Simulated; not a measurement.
Consider the formal exchange of groups at a B–C bond: `BCB(C)O` + `CC[SiH2]C` → `BC[SiH2]CC` + `CB(C)O`.

Calculated with an electronic-structure code (gas phase, PBE0-D4/def2-TZVP geometries, no zero-point term in ΔE). CCSD(T)/CBS adds triple-zeta CCSD(T) − MP2 to the extrapolated MP2 energy (def2 sets, frozen cores). Functionals use def2-TZVPP. B3LYP here is the variant with VWN-RPA as its local correlation; programs differ in this. Each species was taken in one conformer, which may not be the lowest.

(1) Is it downhill or uphill in electronic energy at CCSD(T)/CBS, and by how much? (Best estimate.)

(2) What do these levels give: PBE-D4, B3LYP-D4, B2PLYP, HF/def2-TZVPP, HF/def2-QZVPP, SCS-MP2/def2-QZVPP? (An estimate is asked.)

Largest T1 diagnostic among the species: 0.012.

Results:

(1) Computed: Downhill: ΔE = -0.05 eV.

(2) The calculation gave: PBE-D4 -0.05, B3LYP-D4 -0.05, B2PLYP -0.04, HF/def2-TZVPP -0.03, HF/def2-QZVPP -0.03, SCS-MP2/def2-QZVPP -0.05 eV.

Wall-clock times of runs on species here: PBE0-D4/def2-TZVP vibrational analysis (3 runs), 1.9 to 3.3 min each. They ran on 2 to 4 threads of Arm Neoverse V1 or Intel Xeon Platinum 8488C (where recorded). Some shared hosts; development build.
